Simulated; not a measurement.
Results of a calculation; reference values are marked as such.
Problem. The mean radii <r> (bohr) of the occupied orbitals of an atom or ion are listed with their occupations. Code: a radial shooting solver on a logarithmic mesh with Libxc functionals. Model: scalar-relativistic Kohn-Sham, PBEsol, spin-polarised, spherical densities, point nucleus.

| orbital | occ. | <r> |
|---|---|---|
| 1s up | 1 | 0.01432 |
| 1s down | 1 | 0.01432 |
| 2s up | 1 | 0.06017 |
| 2s down | 1 | 0.06017 |
| 2p up | 3 | 0.05563 |
| 2p down | 3 | 0.05563 |
| 3s up | 1 | 0.1552 |
| 3s down | 1 | 0.1552 |
| 3p up | 3 | 0.1588 |
| 3p down | 3 | 0.1588 |
| 3d up | 5 | 0.1442 |
| 3d down | 5 | 0.1442 |
| 4s up | 1 | 0.3377 |
| 4s down | 1 | 0.3377 |
| 4p up | 3 | 0.3626 |
| 4p down | 3 | 0.3626 |
| 4d up | 5 | 0.3774 |
| 4d down | 5 | 0.3774 |
| 4f up | 7 | 0.3788 |
| 4f down | 7 | 0.3788 |
| 5s up | 1 | 0.7138 |
| 5s down | 1 | 0.7137 |
| 5p up | 3 | 0.8046 |
| 5p down | 3 | 0.8046 |
| 5d up | 5 | 0.9607 |
| 5d down | 5 | 0.9605 |
| 6s up | 1 | 1.593 |
| 6s down | 1 | 1.590 |
| 6p up | 3 | 1.947 |
| 6p down | 3 | 1.935 |
| 7s up | 1 | 3.669 |

Name the element and its charge. Open shells, if any, are filled with parallel spins first.

Solution. Z = 89, actinium, charge +2: Ac2+ in [Rn] 7s1. The 1s radius gives Z: for a bare nucleus <r> = (2 gamma + 1)/(2Z) with gamma = sqrt(1 - (Z/c)^2), 0.01416 bohr for Z = 89, and screening makes it slightly larger (0.01432 here). The occupations add up to 87, and the charge is Z minus that.

The run behind this took 0.37 s on one thread (processor not recorded).
